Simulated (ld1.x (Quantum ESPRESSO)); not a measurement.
# How hard is this uranium TM potential?

```json
{
  "Element": "U",
  "Generator": "ld1.x (Quantum ESPRESSO) 7.5",
  "Type": "norm-conserving Troullier–Martins (Kleinman–Bylander form)",
  "Functional": "PBEsol",
  "Relativity": "fully relativistic",
  "Frozen core": "[Rn]",
  "Valence charge": "6",
  "Reference configuration": "5f3 6d1 7s2 7p0",
  "Partial waves": "7s (bound): rc 3.75 bohr; 6d (bound): rc 4.10 bohr; 5f (bound): rc 1.85 bohr; 7p (bound, empty): rc 3.95 bohr",
  "Local potential": "the p channel",
  "Core correction": "none"
}
```

Open shells are filled in proportion to 2j + 1 (rel_dist='average').

The pseudo-atom Hamiltonian at the reference potential is diagonalised in spherical Bessel functions j_l(qr) that vanish at 20 bohr, with q² up to the cutoff. All-electron valence levels (Ry): 7s -0.3141, 6d3/2 -0.1955, 6d5/2 -0.1593, 5f5/2 -0.2734, 5f7/2 -0.2124, 7p1/2 -0.1167, 7p3/2 -0.0731.

Task: How do the lowest levels (Ry) of each channel move with the cutoff, and are there ghosts?

Result:

| cutoff (Ry) | s #1 | d3/2 #1 | d5/2 #1 | d5/2 #2 | f5/2 #1 | f5/2 #2 | f7/2 #1 | f7/2 #2 | p1/2 #1 | p1/2 #2 | p3/2 #1 | Σ f·Δε (mRy) |
| --- | --- | --- | --- | --- | --- | --- | --- | --- | --- | --- | --- | --- |
| 8 | -0.3138 | -0.1915 | -0.1571 | 0.0521 | 0.0953 | 0.2068 | 0.0953 | 0.2068 | -0.0832 | 0.0498 | -0.0832 | 1005.2 |
| 15 | -0.3141 | -0.1955 | -0.1592 | 0.0520 | 0.0953 | 0.2066 | 0.0953 | 0.2066 | -0.0833 | 0.0498 | -0.0833 | 1001.8 |
| 21 | -0.3141 | -0.1955 | -0.1593 | 0.0520 | 0.0953 | 0.2065 | 0.0953 | 0.2065 | -0.0833 | 0.0498 | -0.0833 | 1001.6 |
| 35 | -0.3141 | -0.1955 | -0.1593 | 0.0520 | 0.0951 | 0.2043 | 0.0950 | 0.2039 | -0.0833 | 0.0498 | -0.0833 | 1001.0 |
| 50 | -0.3141 | -0.1955 | -0.1593 | 0.0520 | -0.0795 | 0.0959 | -0.0470 | 0.0960 | -0.0833 | 0.0498 | -0.0833 | 533.0 |
| 70 | -0.3141 | -0.1955 | -0.1593 | 0.0520 | -0.2582 | 0.0956 | -0.2002 | 0.0957 | -0.0833 | 0.0498 | -0.0833 | 40.5 |
| 90 | -0.3141 | -0.1955 | -0.1593 | 0.0520 | -0.2728 | 0.0956 | -0.2120 | 0.0956 | -0.0833 | 0.0498 | -0.0833 | 1.4 |
| 120 | -0.3141 | -0.1955 | -0.1593 | 0.0520 | -0.2733 | 0.0956 | -0.2123 | 0.0956 | -0.0833 | 0.0498 | -0.0833 | 0.2 |
| 400 | -0.3141 | -0.1955 | -0.1593 | 0.0520 | -0.2734 | 0.0956 | -0.2124 | 0.0956 | -0.0833 | 0.0498 | -0.0833 | 0.0 |

Result: no extra level below or beside the all-electron valence levels (s, d3/2, d5/2, f5/2, f7/2, p1/2, p3/2 tested); 10 mRy is reached at 80 Ry and 1 mRy at 100 Ry.

Its largest configuration-test error is -780 meV.

Time and hardware: the run behind this took 3.3 s (wall time) on one thread (processor not recorded).
